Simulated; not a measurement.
Results of a calculation; reference values are marked as such.
Lr IV, configuration [Rn] 5f14.

Code: a radial shooting solver on a logarithmic mesh with Libxc functionals. Model: Dirac Kohn-Sham, PBE, spin-unpolarised, spherical densities, finite nucleus; Fermi nuclear charge, rms radius 5.95 fm (estimated from 0.836 A^(1/3) + 0.57 fm).

Energy parts (eV):
| part | energy |
|---|---|
| total | -1026548.82 |
| kinetic | 1351000.37 |
| electron-nucleus | -2735152.41 |
| Hartree | 373760.55 |
| exchange-correlation | -16157.33 |

Orbitals (lengths in bohr, moments of r in powers of bohr; <r^-3> diverges for s and p1/2; r(max) is where P^2 peaks):
orbital  occ.  eigenvalue (eV)      <r>    r(max)       <r^4>  <r^-3>
1s1/2       2        -153277.0  0.01143  0.006496   1.047e-07       -
2s1/2       2        -29963.87  0.04704   0.04045  0.00001331       -
2p1/2       2        -29066.38  0.03733   0.02771   7.271e-06       -
2p3/2       4        -22236.28  0.04918   0.03820  0.00001720   53710
3s1/2       2        -7843.304   0.1234    0.1151   0.0004737       -
3p1/2       2        -7418.861   0.1149    0.1056   0.0003909       -
3p3/2       4        -5799.455   0.1361    0.1261   0.0007287   14020
3d3/2       4        -5132.981   0.1165   0.09607   0.0004474    2523
3d5/2       6        -4829.456   0.1225    0.1013   0.0005293    1801
4s1/2       2        -2141.814   0.2656    0.2550    0.009119       -
4p1/2       2        -1941.135   0.2620    0.2498    0.008986       -
4p3/2       4        -1495.744   0.3018    0.2882     0.01552    3936
4d3/2       4        -1180.198   0.2947    0.2746     0.01527   681.2
4d5/2       6        -1102.589   0.3059    0.2850     0.01757   470.8
4f5/2       6        -686.8233   0.2873    0.2364     0.01575   123.9
4f7/2       8        -664.8887   0.2926    0.2409     0.01682   114.0
5s1/2       2        -520.0930   0.5361    0.5157      0.1443       -
5p1/2       2        -435.3369   0.5501    0.5244      0.1641       -
5p3/2       4        -317.0933   0.6330    0.5998      0.2880    1037
5d3/2       4        -193.2876   0.6869    0.6308      0.4302   155.5
5d5/2       6        -175.9854   0.7148    0.6540      0.5061   105.1
5f5/2       6         -38.6809   0.9689    0.7559       2.596   15.88
5f7/2       8         -36.0120    1.001    0.7723       3.033   14.10
6s1/2       2         -95.8839    1.175     1.074       3.416       -
6p1/2       2         -69.9399    1.296     1.156       5.281       -
6p3/2       4         -51.2102    1.559     1.375       11.16   151.4
6d3/2       0         -24.3869    2.198     1.820       48.99   11.46
6d5/2       0         -23.1501    2.308     1.919       58.81   7.432
7s1/2       0         -25.4592    2.824     2.585       110.2       -
7p1/2       0         -19.7457    3.250     2.975       195.2       -

The highest occupied level is 5f7/2 at -36.012 eV. For comparison, the ionisation energy in NIST's Atomic Spectra Database is 43.6 eV (semi-empirical). In exact Kohn-Sham theory the highest level is minus the ionisation energy, but local and semilocal functionals leave it too shallow, through self-interaction and a potential that decays too fast; potentials with the right tail come closer. Summed over all electrons, <r^2> = 46.55 bohr^2, which gives a Langevin (diamagnetic) susceptibility term of -36.9 x 10^-6 cm^3/mol.

Timing: the calculation behind this took 0.3 s of wall time on one thread (processor not recorded).
